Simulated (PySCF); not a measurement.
technetium atom (Tc), sextet (core potentials on Tc).

Here is a job for PySCF.
```python
from pyscf import gto, scf, dft

mol = gto.M(
    atom='''
Tc    0.000000    0.000000    0.000000
''',
    basis='def2-sv(p)',
    ecp={'Tc': 'def2-sv(p)'},
    charge=0,
    spin=5,
    verbose=3,
)

mf = dft.UKS(mol)
mf.xc = 'b3lyp'
mf.kernel()
```

Task: What HOMO energy does PySCF with B3LYP/def2-SV(P) give?

Result: -4.87 eV

Task: Predict the total energy from B3LYP/def2-SV(P).

Result: -80.7108 Eh

Task: What <S^2> does B3LYP/def2-SV(P) give?

Result: 8.760

These values belong to the state on which the SCF converged, which isn't shown to be the lowest.
